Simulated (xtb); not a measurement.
C2H6Se, charge +1, doublet, geometry from GFN2-xTB (a state made from the parent by changing its charge; the spin is typed, not shown lowest).

Here is a job for xtb.
```
$ xtb mol.xyz --gfn 2 --chrg 1 --uhf 1 --grad --json

# file mol.xyz
9

C      1.43646973    -0.33192309     0.77233591
Se     0.01776368     0.16430934    -0.42584659
C     -1.49741081    -0.23176581     0.68859745
H      1.39335021    -1.40350688     0.97191605
H      2.39274490    -0.08971693     0.31358720
H      1.33371012     0.20249750     1.71688143
H     -1.44849712    -1.26424698     1.03489391
H     -2.41075515    -0.07687321     0.11817061
H     -1.49887155     0.42746234     1.55773464
```

Q: What is the computed partial charges in atom order (xtb with GFN2-xTB)?

A: C1 -0.15, Se2 0.48, C3 -0.15, H4 0.14, H5 0.13, H6 0.14, H7 0.14, H8 0.13, H9 0.14

Q: Predict the total energy from GFN2-xTB.

A: -10.024049 Ha
